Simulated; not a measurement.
Values are calculated unless marked as measured or tabulated.
How relativity changes the ionisation of the californium ion Cf2+ ([Rn] 5f10) to Cf3+ ([Rn] 5f9). Spin-unpolarised spherical Kohn-Sham, PBEsol, point nucleus unless stated (finite: rms radius 5.8435 fm), a radial shooting solver on a logarithmic mesh with Libxc functionals. A level marked "c x" has the speed of light scaled by that factor and shares open shells by 2j + 1; other Dirac levels either fill j = l - 1/2 first or share by 2j + 1.

level,E(Cf2+) (hartree),E(Cf3+) (hartree),IE (eV),HOMO,<r> HOMO (bohr)
non-rel.,-29815.8603,-29814.6612,32.627,5f,1.082
scalar-rel.,-32937.3204,-32936.3826,25.519,5f,1.181
"scalar-rel., finite nucleus",-32904.5693,-32903.6310,25.533,5f,1.181
"Dirac, 2j+1 shares",-33100.6330,-33099.7064,25.215,5f7/2,1.207
"Dirac, low j first",-33100.7353,-33099.8430,24.280,5f7/2,1.211
"Dirac, 2j+1 shares, finite nucleus",-33067.0580,-33066.1308,25.231,5f7/2,1.206
"Dirac, c x 1.5",-31028.7692,-31027.6941,29.254,5f7/2,1.128
"Dirac, c x 100",-29816.1038,-29814.9048,32.627,5f7/2,1.082

NIST Atomic Spectra Database: 22.4 eV (semi-empirical). The relativistic part of the total energy of Cf2+ is -3251 hartree (Dirac, 2j+1 shares, finite nucleus), 11 % of the non-relativistic value. Spin polarisation and multiplet splitting of open shells are left out at every level.

Beside tabulated values, note that relativity, absent from the non-relativistic runs, is large for the heavy elements, and spin-unpolarised runs miss the spin-polarisation part of the exchange energy of open shells, and scalar-relativistic runs lack spin-orbit coupling.

Timing: 16 timed runs behind this took 0.13 to 0.22 s of wall time each (median 0.2 s), on one thread of Arm Neoverse V2. The hosts were shared with other jobs.
